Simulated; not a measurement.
Reactions of H₆O₃Si₂ (`O[SiH2][SiH](O)O`).

Program: an electronic-structure code. Geometries: PBE0-D4/def2-TZVP. ΔE: electronic, gas phase. CBS: MP2 limit from def2 TZ/QZ plus the TZ coupled-cluster correction, frozen cores. This one scheme is used for every species. Functionals use def2-TZVPP. Open shells (•) are unrestricted, without spin–orbit coupling. Elements past krypton have def2 core potentials. For Ga, Te outer-core shells are correlated without core-valence functions, which leaves a few kJ/mol of doubt a bond. Scalar relativity is left out up to krypton. Each species was taken in one conformer, which may not be the lowest.

```tsv
reaction	r2SCAN-D4 (eV)
`O[SiH2][SiH](O)O` + `FC([SiH3])[TeH]` → `O[SiH2]C(F)[TeH]` + `O[SiH](O)[SiH3]`	-0.19
`O[SiH2][SiH](O)O` + `O[SiH](S)Cl` → `O[SiH](O)S[SiH](O)Cl` + silanol	-0.97
`O[SiH2][SiH](O)O` + `C[SiH](F)S[SiH](O)O` → `O[SiH](O)S[SiH](O)O` + `C[SiH](F)[SiH2]O`	-0.01
`O[SiH2][SiH](O)O` + `CC[SiH2]P` → `O[SiH2][SiH2]P` + `CC[SiH](O)O`	-0.24
`O[SiH2][SiH](O)O` + `[OH][GaH][O][SiH3]` → `O[SiH2][GaH][OH]` + `O[SiH](O)O[SiH3]`	-0.91
`O[SiH2][SiH](O)O` + CH₄ → `C[SiH2][SiH](O)O` + H₂O	0.95
`O[SiH2][SiH](O)O` + `C[SiH2]O[SiH2]O` → `O[SiH2]O[SiH](O)O` + `C[SiH2][SiH2]O`	-0.41
`O[SiH2][SiH](O)O` + `O[Si](O)(F)F` → `O[SiH](O)O[Si](O)(F)F` + silanol	-1.63
`O[SiH2][SiH](O)O` + H₂ → `O[SiH2][SiH2]O` + H₂O	0.99
`O[SiH2][SiH](O)O` + `[SiH3]`• → `O[SiH][SiH](O)O`• + SiH₄	-0.12
```

(1) Give the CCSD(T)/CBS values in the same order. (An estimate is asked.)

Largest T1 diagnostic: 0.015, for `O[SiH][SiH](O)O`•.

Results:

(1) The program gave: -0.18, -0.99, 0.00, -0.24, -0.91, 0.90, -0.39, -1.69, 0.92, -0.10 eV.

Wall times of runs on species here (2 to 14 atoms): PBE0-D4/def2-TZVPP single point (29 runs), 0.05 to 16 s each on 2 to 4 threads, plus one NVIDIA H100 GPU for 5 of the runs; PBE0-D4/def2-TZVP vibrational analysis (19 runs), 0.15 s to 11 min each on 2 to 4 threads, plus one NVIDIA H100 GPU for 2 of the runs. They ran on various AMD EPYC, Arm Neoverse and Intel Xeon processors (where recorded). Some hosts and some GPUs were shared, so the times are rough. The program was a development build.
